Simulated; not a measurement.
A set of 12 reactions (redistribution), with CCSD(T)/CBS values in kJ/mol:

```csv
reaction,ΔE
`[CH3][SnH]([OH])[OH]` + `[OH][Al]([SiH3])[SnH3]` → `[CH3][Sn]([OH])([OH])[OH]` + `[SiH3][AlH][SnH3]`,102.7
`[NH2][Al]1[SiH2][S]1` + `[Br][Ga]([Br])[Br]` → `[Br][Al]1[SiH2][S]1` + `[NH2][Ga]([Br])[Br]`,0.7
`N[SiH](N)[GeH3]` + `CS[SiH3]` → `N[SiH2]N` + `CS[SiH2][GeH3]`,-9.5
`C[O][In]([CH3])[F]` + `N[SiH2][GeH3]` → `C[O][In]([NH2])[F]` + `C[SiH2][GeH3]`,33.7
`[OH][Y]([OH])[Cl]` + `[CH3][Ge][Cl]` → `[OH][Y]([Cl])[Cl]` + `[CH3][Ge][OH]`,-12.6
`O[SiH2]C(F)[TeH]` + `C[O][SnH2][NH2]` → `[NH2][SnH2][SiH2]O` + `COC(F)[TeH]`,41.2
`BC(C)C=N` + `CN([SiH3])[SiH3]` → `BN(C)[SiH3]` + `CC([SiH3])C=N`,-87.3
`OB(Br)Br` + `NC[SiH2]F` → `FB(Br)Br` + `NC[SiH2]O`,42.1
`C=C([SiH3])[SiH2]O` + `CC/C=C/[SiH3]` → `O[SiH2]/C=C/[SiH3]` + `C=C([SiH3])CC`,11.4
`B[SiH2]N=C` + `CNBO` → `C=N[SiH2]NC` + `BBO`,63.5
`[OH][Y]([OH])[Cl]` + `[F][Ti]([F])([F])[SH]` → `[OH][Y]([F])[Cl]` + `[OH][Ti]([F])([F])[SH]`,-20.4
`C[O][GeH]([OH])[F]` + `C[SiH](Cl)CN` → `N[CH2][GeH]([OH])[F]` + `CO[SiH](C)Cl`,-52.2
```

Calculated with an electronic-structure code (gas phase, PBE0-D4/def2-TZVP geometries, no zero-point term in ΔE). CCSD(T)/CBS adds triple-zeta CCSD(T) − MP2 to the extrapolated MP2 energy (def2 sets, frozen cores). This one scheme is used for every species. Double bonds are as drawn, so ΔE can hold a change between cis and trans. DFT in def2-TZVPP. B3LYP here is the variant with VWN-RPA as its local correlation; programs differ in this. Elements past krypton have def2 core potentials. For Br, Ga, Ge, In, Sn, Te, Ti, Y outer-core shells are correlated without core-valence functions, which leaves a few kJ/mol of doubt a bond. Scalar relativity is left out up to krypton. One conformer a species, not always the lowest.

Question: Give the mean, mean absolute and largest difference (level minus CCSD(T)/CBS, kJ/mol) for: PBE-D4, r2SCAN-D4, B3LYP-D4, ωB97X-V, B2PLYP, PBE, r2SCAN, B3LYP, HF/def2-TZVPP, MP2/def2-TZVPP, SCS-MP2/def2-TZVPP, CCSD(T)/def2-TZVPP, SCS-MP2/def2-QZVPP, CCSD/CBS(def2). (Best estimate.)

Answer: The calculation gave: 
```json
{"level": "PBE-D4", "mean": "-0.9", "mean absolute": "6.1", "largest": "-26.0"}
{"level": "r2SCAN-D4", "mean": "0.3", "mean absolute": "4.4", "largest": "-16.2"}
{"level": "B3LYP-D4", "mean": "1.1", "mean absolute": "3.8", "largest": "-12.2"}
{"level": "ωB97X-V", "mean": "0.5", "mean absolute": "2.9", "largest": "-11.2"}
{"level": "B2PLYP", "mean": "1.3", "mean absolute": "2.9", "largest": "-7.5"}
{"level": "PBE", "mean": "-0.6", "mean absolute": "6.3", "largest": "-27.1"}
{"level": "r2SCAN", "mean": "0.4", "mean absolute": "4.5", "largest": "-16.3"}
{"level": "B3LYP", "mean": "1.6", "mean absolute": "4.5", "largest": "-14.0"}
{"level": "HF/def2-TZVPP", "mean": "3.3", "mean absolute": "5.0", "largest": "16.6"}
{"level": "MP2/def2-TZVPP", "mean": "1.2", "mean absolute": "2.0", "largest": "6.1"}
{"level": "SCS-MP2/def2-TZVPP", "mean": "1.7", "mean absolute": "2.1", "largest": "6.9"}
{"level": "CCSD(T)/def2-TZVPP", "mean": "0.4", "mean absolute": "2.8", "largest": "-7.4"}
{"level": "SCS-MP2/def2-QZVPP", "mean": "1.6", "mean absolute": "2.1", "largest": "7.2"}
{"level": "CCSD/CBS(def2)", "mean": "0.8", "mean absolute": "1.2", "largest": "3.8"}
```

The largest T1 diagnostic in the set is 0.025, for `[F][Ti]([F])([F])[SH]` (customary mark 0.02).

CCSD(T)/CBS is a level of theory with its own doubt, and the functionals carry their triple-zeta basis error, so these figures describe this set and don't rank the functionals.

Wall-clock times of runs on species here (4 to 15 atoms): PBE-D4/def2-TZVPP single point (47 runs), 0.65 to 8.5 s each on 2 to 4 threads; r2SCAN-D4/def2-TZVPP single point (47 runs), 1.2 to 16 s each on 2 to 4 threads; wB97X-V/def2-TZVPP single point (47 runs), 1.9 to 23 s each on 2 to 4 threads; CCSD(T)/def2-QZVPP single point (3 runs), 9 to 15 s each on one NVIDIA H100 GPU, with 2 threads; PBE0-D4/def2-TZVP relaxation (47 runs), 6.5 s to 1.7 min each on 2 to 4 threads, plus one NVIDIA H100 GPU for 3 of the runs; CCSD(T)/def2-TZVPP single point (47 runs), 2.4 s to 20 min each on 2 to 4 threads, plus one NVIDIA H100 GPU for 5 of the runs. They ran on various AMD EPYC, Arm Neoverse and Intel Xeon processors (where recorded). Some hosts and some GPUs were shared, and the program was a development build.
